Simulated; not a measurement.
Results of a calculation; reference values are marked as such.
The indium ion In3+, 46 electrons, occupied as [Kr] 4d10. Code: a radial shooting solver on a logarithmic mesh with Libxc functionals. Model: Dirac Kohn-Sham, PBE, spin-unpolarised, spherical densities, point nucleus.

Spin-orbit splittings of the eigenvalues, e(l+1/2) - e(l-1/2), with zeta = 2 splitting/(2l+1) and mean radii in bohr:

shell  occ.  splitting (eV)  zeta (eV)  <r> j=l-1/2  <r> j=l+1/2
2p        6           210.9      140.6       0.1085       0.1137
3p        6           38.09      25.39       0.3394       0.3505
3d       10           7.804      3.121       0.3223       0.3258
4p        6           6.653      4.435       0.9003       0.9302
4d       10          0.8873     0.3549        1.142        1.156
5p        0          0.7413     0.4942        2.559        2.627

The calculation behind this took 0.18 s (wall time) on one thread (processor not recorded).
